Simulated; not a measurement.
Eu9+, configuration [Kr] 4d10 4f(5/2: 3, 7/2: 0) 5s1 5p(1/2: 2, 3/2: 2) (not the ground configuration).

Calculated with a radial shooting solver on a logarithmic mesh with Libxc functionals: Dirac Kohn-Sham, relativistic LDA (MacDonald-Vosko exchange, VWN5 correlation), spin-unpolarised, spherical densities, finite nucleus; Fermi nuclear charge, rms radius 5.1115 fm.

Energy parts (eV):
total: -293960.07
kinetic: 318610.03
electron-nucleus: -712366.18
Hartree: 105543.14
exchange-correlation: -5747.06

Orbitals (lengths in bohr, moments of r in powers of bohr; <r^-3> diverges for s and p1/2; r(90%) holds 90 % of the orbital's charge):
orbital	occ.	eigenvalue (eV)	<r^-3>	r(90%)
1s1/2	2	-48166.95	-	0.0405
2s1/2	2	-8054.860	-	0.148
2p1/2	2	-7658.976	-	0.131
2p3/2	4	-7018.333	9312	0.140
3s1/2	2	-1904.517	-	0.367
3p1/2	2	-1731.841	-	0.360
3p3/2	4	-1601.194	1960	0.378
3d3/2	4	-1299.611	328.9	0.350
3d5/2	6	-1271.058	293.7	0.355
4s1/2	2	-506.1249	-	0.805
4p1/2	2	-438.7563	-	0.831
4p3/2	4	-408.7393	452.1	0.870
4d3/2	4	-296.5976	65.78	0.938
4d5/2	6	-291.0070	58.12	0.951
4f5/2	3	-156.5159	9.914	1.15
4f7/2	0	-155.6073	9.651	1.15
5s1/2	1	-176.0812	-	1.70
5p1/2	2	-153.4278	-	1.81
5p3/2	2	-146.8380	100.3	1.88

The highest occupied level is 5p3/2 at -146.84 eV. The configuration is held as typed, so some empty levels lie below it. Summed over all electrons, <r^2> = 20.06 bohr^2, which gives a Langevin (diamagnetic) susceptibility term of -15.9 x 10^-6 cm^3/mol. The electron density at the nucleus is 5.715e+05 e/bohr^3.

The calculation behind this took 0.11 s of wall time on one thread (processor not recorded).
